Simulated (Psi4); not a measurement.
CH₃Se, charge -1, singlet, geometry from GFN2-xTB (a state made from the parent by changing its charge) (a gas-phase anion, which may not be bound at this level).

Psi4 was given this input:
```
memory 2 GB

molecule {
-1 1
C    -1.51229623    0.01795864   -0.02121827
Se    0.43130455   -0.00512178    0.00605142
H    -1.85964116   -0.61033963   -0.83832476
H    -1.84943331    1.04165976   -0.16765882
H    -1.88150295   -0.36493157    0.92754498
}

set {
  basis 3-21g
}

energy('bp86')
print_variables()
```

**Question.** What does this run give for the number of basis functions, nuclear repulsion energy, total energy?

**Answer.** 
The number of basis functions is 38, the nuclear repulsion energy is 86.6381 Eh and the total energy comes out as -2430.147612 Ha.

A gas-phase anion may not be bound at this level; its values then depend on the basis.
